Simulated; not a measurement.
PBE against PBE0 for Ta(O)Cl3. Each level is taken at its own relaxed geometries (where no basis is named, def2-TZVP with def2 ECPs; DFT functionals carry a dispersion term only where D3 is named).

The structure compared is the lowest at PBE0 among those that both levels reach and that pass the checks made (modes over 15 cm⁻¹, clear bonding, no singlet with degenerate open orbitals and, where defined, T1 under 0.022 for singlets or 0.03 for open shells and <S²> within 0.1 of the pure value). Its geometry at PBE0:

```xyz
5

Ta     0.0473     0.0274    -0.0455
O      1.1764     0.6846    -1.1349
Cl     1.2204    -0.9506     1.6508
Cl    -1.1969    -1.5065    -1.1899
Cl    -1.2470     1.7450     0.7195
```
Charge 0, spin multiplicity 1.

```csv
quantity,PBE,r2SCAN,B3LYP (VWN5),PBE0
mean Cl–Ta bond of the singlet (Å),(withheld),2.287,2.301,2.283
mean O–Ta bond of the singlet (Å),(withheld),1.712,1.713,1.701
highest mode of the singlet (cm⁻¹),(withheld),1008,1008,1033
harmonic zero-point energy of the singlet (kcal/mol),(withheld),4.30,4.26,4.35
```

Q: Estimate the withheld PBE values from the levels shown.

A: 
- mean Cl–Ta bond of the singlet (Å), PBE: 2.295
- mean O–Ta bond of the singlet (Å), PBE: 1.723
- highest mode of the singlet (cm⁻¹), PBE: 975
- harmonic zero-point energy of the singlet (kcal/mol), PBE: 4.18

PBE − PBE0: mean Cl–Ta bond of the singlet (Å) +0.012; mean O–Ta bond of the singlet (Å) +0.022; highest mode of the singlet (cm⁻¹) -57; harmonic zero-point energy of the singlet (kcal/mol) -0.18.

Singlets are unrestricted at PBE, r2SCAN, B3LYP (VWN5), PBE0. Only some starts were tried; other isomers or loose complexes may lie lower. Multiplicity 3 is left out (borderline bonding at PBE). Multiplicity 5 is left out (unconverged or unlike at the two levels, or too high above the lowest end found). Modes are matched by rank, not by symmetry. 

PBE0 is itself an approximate functional, so these are differences between two approximations. Differences are taken before rounding.
Like structures have the same bonds, angles within 12° and torsions within 30°; open shells and d-metal species must also agree within 0.045 Å and 12 % in the top mode, and such a diatomic may not be both longer by over 0.015 Å and stiffer by over 3 % at one level, to screen out the grossest mismatches of electronic state.
Spin–orbit coupling is left out, which matters for heavy atoms.
Bonds are judged by distance (1.2 times the sum of covalent radii, 1.32 for bridging hydrogen, 1.5 where pieces are held stiffly; atoms across a flat four-ring of two O, N, S or halogen bridges, and doubly bridged s-block atoms, are not joined).
